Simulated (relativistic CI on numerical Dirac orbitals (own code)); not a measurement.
The 50-electron sequence from Yb²⁰⁺ to Ac³⁹⁺

These numbers are calculated, not measured: Dirac-Coulomb-Breit CI, orbitals from a KLI potential per configuration, model QED (radiative potential, 1s self-energy scaled to tabulated hydrogen-like ionisation energies), unscaled Slater integrals (own radial code, finite nucleus).

CI space (outside the closed core [Kr] 4d10): 4f2 5s2, 4f4, 5s2 5p2, 4f3 5s, 4f 5s2 5p, 4f2 5s 5p, 4f2 5p2. Levels of other configurations are missing.

Energies above each ion's lowest level, in cm⁻¹. Levels are followed by their leading LS label, which can pass from one level to another where the coupling changes.

```csv
Ion,4f4 5I_4,4f4 5I_5,4f4 5I_6,4f4 5F_1,4f4 5S_2,4f4 5G_2,4f4 5G_3
Yb²⁰⁺,0.0,7877.1,15492.2,34782.5,43170.4,46612.3,48200.1
Lu²¹⁺,0.0,9070.7,17655.3,36794.1,46044.2,48759.5,50591.9
Hf²²⁺,?,?,?,?,?,?,?
Ta²³⁺,0.0,11871.6,22594.4,41139.0,52174.8,53444.7,55701.2
W²⁴⁺,0.0,13502.4,25390.5,43499.6,55381.4,56093.3,58449.6
Re²⁵⁺,0.0,15303.1,28416.6,46004.4,59229.4,58434.2,61347.8
Os²⁶⁺,0.0,17286.5,31680.8,48668.2,62812.5,61397.9,64411.3
Ir²⁷⁺,0.0,19465.4,35190.3,51505.9,66643.8,64494.9,67655.1
Pt²⁸⁺,0.0,21852.8,38951.4,54532.4,70692.0,67779.4,71094.5
Au²⁹⁺,0.0,24461.7,42969.3,57762.7,74959.3,71272.6,74744.2
Hg³⁰⁺,0.0,27304.9,47248.8,61211.7,79453.9,74989.5,78618.4
Tl³¹⁺,0.0,30395.1,51793.7,64893.9,84186.0,78943.6,82731.4
Pb³²⁺,0.0,33744.7,56608.1,68823.8,89166.2,83148.1,87096.6
Bi³³⁺,0.0,37366.0,61695.8,73015.2,94405.7,87615.9,91727.4
At³⁵⁺,0.0,45470.6,72708.9,82236.8,105707.5,97392.1,101836.7
Rn³⁶⁺,0.0,49977.2,78645.5,87293.4,111793.0,102725.7,107340.3
Fr³⁷⁺,0.0,54801.3,84876.8,92663.7,118183.0,108372.0,113158.8
Ra³⁸⁺,0.0,59954.1,91411.0,98360.1,124889.3,114343.5,119304.3
Ac³⁹⁺,0.0,65446.3,98256.1,104394.6,131923.3,120651.6,125788.0
```

Q: Fill in the row of Hf²²⁺.

A: 4f4 5I_4 0.0, 4f4 5I_5 10398.4, 4f4 5I_6 20019.3, 4f4 5F_1 38908.5, 4f4 5S_2 49045.8, 4f4 5G_2 51026.3, 4f4 5G_3 53087.1 (cm⁻¹).

The lowest level keeps the configuration 4f4 and J = 4 throughout.

Between Z = 86 and 89 the energy of 4f4 5I_5 follows a local power law Z^7.9. For orientation: electrostatic splittings inside a shell grow about linearly with the screened charge, excitations that change n as its square, and fine structure as its fourth power; written in Z itself the exponents are larger, since the screened charge grows faster in proportion.

Run times: 19 timed runs behind this took 0.34 to 0.41 s of wall time each (median 0.36 s), on one thread (processor not recorded).
